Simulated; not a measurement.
Final energies of [germanium monoxide]+ in kcal/mol relative to the state "doublet", each level at its own relaxed geometry (unnamed code in def2-TZVP; correlated levels with the program's default frozen cores; the program runs unrestricted). A star marks a level that ends at another structure (bonds, symmetry or shape) than CCSD(T). An optimiser finds the nearest stationary point, so a lower structure may exist.

The multiplicity alone is fixed; the levels may sit in different spatial states of the open shells.

CCSD(T) started from a stationary point reached with PBE0/def2-TZVP, and so inherits that basin.

The structure taken as zero, at frozen-core CCSD(T)/def2-TZVP:

```xyz
2

Ge     0.8864    -0.0013     0.0119
O     -0.8864     0.0013    -0.0119
```
Charge +1, spin multiplicity 2.

| state | ends at CCSD(T) as | PBE | r2SCAN | B3LYP (VWN5) | PBE0 | CCSD(T) |
|---|---|---|---|---|---|---|
| doublet | bonds of the start (C∞v) | 0.0 | 0.0 | 0.0 | 0.0 | 0.0 |
| quartet | bonds of the start (C∞v) | 86.7* | 81.1* | 75.1 | 73.5 | ___ |

Q: Estimate the withheld CCSD(T) energies.

A: 
- quartet, CCSD(T): 73.1

* quartet, PBE: same bonds (C∞v); against CCSD(T): Ge–O 1.96 against 2.43 Å, perhaps another electronic state.
* quartet, r2SCAN: same bonds (C∞v); against CCSD(T): Ge–O 1.91 against 2.43 Å, perhaps another electronic state.
